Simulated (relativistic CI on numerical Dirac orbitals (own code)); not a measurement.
Forbidden transitions in Ts CXVII

Computed by Dirac equation for one electron, model QED (radiative potential, 1s self-energy scaled to tabulated hydrogen-like ionisation energies) (own radial code, finite nucleus).

Configuration list: 1s, 2s, 2p, 3s, 3p, 3d, 4s, 4p, 4d, 4f, 5s, 5p, 5d, 5f, 5g, 6s, 6p, 6d. Levels of other configurations are missing.

```tsv
λ vac (Å)	Lower	Upper	Type	A (s⁻¹)	E lower (eV)	E upper (eV)
0.0525	1s 2S_1/2 [1]	6d 2D_5/2 [30]	E2	1.33e+14	0	235956
0.0526	1s 2S_1/2 [1]	6p 2P°_3/2 [29]	M2	1.01e+14	0	235835
0.0526	1s 2S_1/2 [1]	6d 2D_3/2 [28]	E2	2.01e+14	0	235834
0.0527	1s 2S_1/2 [1]	6s 2S_1/2 [27]	M1	1.68e+14	0	235292
0.0531	1s 2S_1/2 [1]	5d 2D_5/2 [22]	E2	2.17e+14	0	233608
0.0531	1s 2S_1/2 [1]	5p 2P°_3/2 [20]	M2	1.74e+14	0	233399
0.0531	1s 2S_1/2 [1]	5d 2D_3/2 [19]	E2	3.32e+14	0	233397
0.0533	1s 2S_1/2 [1]	5s 2S_1/2 [18]	M1	2.94e+14	0	232442
0.0541	1s 2S_1/2 [1]	4d 2D_5/2 [15]	E2	3.77e+14	0	229303
0.0542	1s 2S_1/2 [1]	4p 2P°_3/2 [13]	M2	3.35e+14	0	228895
0.0542	1s 2S_1/2 [1]	4d 2D_3/2 [12]	E2	5.90e+14	0	228891
0.0546	1s 2S_1/2 [1]	4s 2S_1/2 [11]	M1	5.77e+14	0	226980
0.0563	1s 2S_1/2 [1]	3d 2D_5/2 [9]	E2	6.50e+14	0	220137
0.0566	1s 2S_1/2 [1]	3p 2P°_3/2 [8]	M2	7.60e+14	0	219186
0.0566	1s 2S_1/2 [1]	3d 2D_3/2 [7]	E2	1.06e+15	0	219176
0.0578	1s 2S_1/2 [1]	3s 2S_1/2 [6]	M1	1.32e+15	0	214524
0.0644	1s 2S_1/2 [1]	2p 2P°_3/2 [4]	M2	2.11e+15	0	192400
0.0701	1s 2S_1/2 [1]	2s 2S_1/2 [3]	M1	3.40e+15	0	176750
0.2156	2p 2P°_1/2 [2]	5f 2F°_5/2 [21]	E2	7.25e+13	176098	233608
0.2330	2p 2P°_1/2 [2]	4f 2F°_5/2 [14]	E2	9.84e+13	176098	229302
0.2858	2s 2S_1/2 [3]	3d 2D_5/2 [9]	E2	3.68e+14	176750	220137
0.2922	2s 2S_1/2 [3]	3d 2D_3/2 [7]	E2	3.63e+14	176750	219176
0.3002	2p 2P°_3/2 [4]	5f 2F°_7/2 [24]	E2	9.02e+13	192400	233705
0.3343	2p 2P°_3/2 [4]	4f 2F°_7/2 [16]	E2	1.33e+14	192400	229490
0.8534	3d 2D_3/2 [7]	5g 2G_7/2 [23]	E2	2.62e+13	219176	233705
0.9101	3d 2D_5/2 [9]	5g 2G_9/2 [25]	E2	2.76e+13	220137	233761
```

Terms are leading LS components. Brackets give the number of a level in order of energy, since labels repeat. The list gives strong lines, with weight on those to low levels. Levels whose partners in the same complex of configurations lie outside the list can be far off, and so can their lines. Rates are taken at the computed energies, electric ones in the length gauge.

A run of the calculation behind this took 1.2 s (wall time) on one thread (processor not recorded).
